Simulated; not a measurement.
Values are calculated unless marked as measured or tabulated.
Ionisation of the thorium ion Th3+, [Rn] 5f1, to [Rn] as the strength of local exchange is varied. Code: a radial shooting solver on a logarithmic mesh with Libxc functionals. Model: scalar-relativistic Kohn-Sham, Slater X-alpha exchange (alpha = 2/3 is LDA exchange), no correlation, spin-polarised, spherical densities, finite nucleus; open shells are filled with parallel spins first (spin-orbit coupling, left out, can overturn this in heavy ions); Fermi nuclear charge, rms radius 5.7848 fm.

| alpha | E(Th3+) (hartree) | exchange (hartree) | IE (eV) | -e of the level emptied (eV) | <r> of it (bohr) |
|---|---|---|---|---|---|
| 0.58 | -26353.1507 | -373.4865 | 26.156 | 19.914 (5f) | 1.649 |
| 0.667 | -26409.6572 | -430.4220 | 28.072 | 21.664 (5f) | 1.591 |
| 0.779 | -26482.5780 | -504.0670 | 30.644 | 24.040 (5f) | 1.526 |
| 0.972 | -26608.7026 | -631.8933 | 35.340 | 28.436 (5f) | 1.436 |

NIST Atomic Spectra Database: 28.65 eV (measured). The Delta-SCF value meets it near alpha = 0.69. Open shells are spherical and high-spin; term and fine-structure splittings are not resolved. Spin-orbit splitting is averaged out at the scalar-relativistic level.

Time and hardware: 8 timed runs behind this took 0.31 to 0.36 s of wall time each (median 0.34 s), on one thread (processor not recorded).
